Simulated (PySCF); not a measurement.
Species: C₆H₁₁FO₂Si.
SMILES with atom numbers: `[CH3:1][O:2][CH2:3][C:4]1=[C:5]([F:6])[Si@H:7]([O:8][CH3:9])[CH2:10]1`

Geometry (GFN2-xTB, Å), atoms numbered from 1 in this order:
```
atom  x, y, z in Å
C1     3.9930   -0.4296    0.3441
O2     2.7199   -0.1934   -0.1912
C3     1.8011    0.2733    0.7737
C4     0.4574    0.4439    0.1546
C5    -0.4634    1.3978    0.3171
F6    -0.3470    2.4885    1.1185
Si7   -1.6979    0.6577   -0.9189
O8    -3.0195   -0.0994   -0.3859
C9    -4.3099    0.3874   -0.1425
C10   -0.1841   -0.5083   -0.8282
H11    3.9643   -1.2180    1.1082
H12    4.4132    0.4786    0.7959
H13    4.6259   -0.7484   -0.4818
H14    1.7296   -0.4573    1.6013
H15    2.1432    1.2301    1.2010
H16   -1.9487    1.4722   -2.1040
H17   -4.9642   -0.4689    0.0223
H18   -4.3159    1.0236    0.7444
H19   -4.6749    0.9654   -0.9933
H20   -0.3421   -1.4981   -0.4066
H21    0.4110   -0.6227   -1.7293
```

Probes without a nucleus sit at each ring's centroid and 1 Å off its mean plane on both sides; NICS is minus the shielding there, NICSzz its component along the normal. Level: GIAO PBE0/pcSseg-1 (PySCF, non-relativistic, gas phase) on the GFN2-xTB geometry, one conformer.

Ring bond lengths (Å), with Mayer bond orders in brackets: C4–C5 1.336 (1.72), C5–Si7 1.897 (0.87), Si7–C10 1.913 (0.90), C10–C4 1.511 (0.99).

Problem. What do the NICS probes read (ppm)?

Solution. 
```json
{"ring": "C4–C5–Si7–C10", "type": "4-membered ring with Si; formal bonds 1 double, 3 single", "NICS(0)": "-8.3", "NICS(1), two faces": "-3.0 / -4.7", "NICS(1)zz, two faces": "1.5 / -1.3", "rms pucker (Å)": "0.01", "centre to ring atoms, mean (Å)": "1.17"}
```

Problem. What can be read from them?

Solution. 
- C4–C5–Si7–C10: mean NICS(1)zz 0.1 ppm, near zero. Si7, C10 have four or more neighbours, and the NICS criterion for π rings isn't applied.

Problem. What is the mean of the two in-plane components of NICS at the second NICS(1) probe listed for ring C4–C5–Si7–C10, 1 Å off the ring?

Solution. The isotropic value is a third of the trace: (3 × -4.7 − (-1.3))/2 = -6.4 ppm.

Problem. List the ring angles and the Hirshfeld charges of the ring atoms.

Solution. 
- C4–C5–Si7–C10: C4 103.7° (-0.011 e), C5 95.2° (-0.041 e), Si7 72.1° (+0.419 e), C10 89.0° (-0.167 e); sum 359.9° against 360° for a flat convex ring.

Problem. How shielded are the nuclei of the rings and their hydrogens (means over atoms taken as equivalent)?

Solution. 
```
atoms                      environment  σ isotropic (ppm)  principal values of the symmetric part, first atom (ppm)
   C4  fully substituted alkene carbon               42.3                                        -72.4, 71.8, 127.6
   C5               vinylic C–F carbon               16.5                                         -56.7, 45.2, 61.1
  Si7             oxygen-bound silicon              364.2                                       336.5, 348.7, 407.4
  C10      sp3 carbon bound to silicon              171.1                                       158.9, 168.2, 186.1
  H16                    Si–H hydrogen              26.27                                          22.8, 24.8, 31.1
  H20               methylene hydrogen              30.44                                          26.9, 28.3, 36.1
  H21               methylene hydrogen              30.05                                          25.7, 29.0, 35.4
```

Timing: the PBE0/pcSseg-1 NMR shielding run behind this (21 atoms in its input) took 86 s on one thread of Arm Neoverse N1, with a peak memory of 1.1 GiB. The host was shared with other jobs, which can slow a run.
